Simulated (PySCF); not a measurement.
Constitutional and geometric isomers with formula H6N2Si2. All species are isolated molecules in the gas phase. One relaxed conformer stands for each flexible species; it need not be the lowest. Strings in code marks are SMILES.

The numbers are results of PBE-D3(BJ)/def2-TZVP (PySCF), not measurements. All candidates: neutral, multiplicity 1. Excitations are Tamm–Dancoff values on a coarser integration grid. The basis has no diffuse functions, so Rydberg states are missing or too high.

```yaml
HOMO–LUMO gap: 4.19 eV
T1 excitation (TDA): 3.89 eV
LUMO: -1.60 eV
```

Question: Say which member has these values.
(A) `N[SiH2]N=[SiH2]`
(B) `N/[SiH]=N/[SiH3]`
(C) `[H]/N=[SiH]/[SiH2]N`
(D) `[H]/N=[Si](/N)[SiH3]`

Answer: B, `N/[SiH]=N/[SiH3]`. The others give `[H]/N=[SiH]/[SiH2]N`: 3.39 eV, 3.00 eV, -2.59 eV; `N[SiH2]N=[SiH2]`: 2.99 eV, 2.85 eV, -2.83 eV; `[H]/N=[Si](/N)[SiH3]`: 3.69 eV, 3.21 eV, -1.87 eV
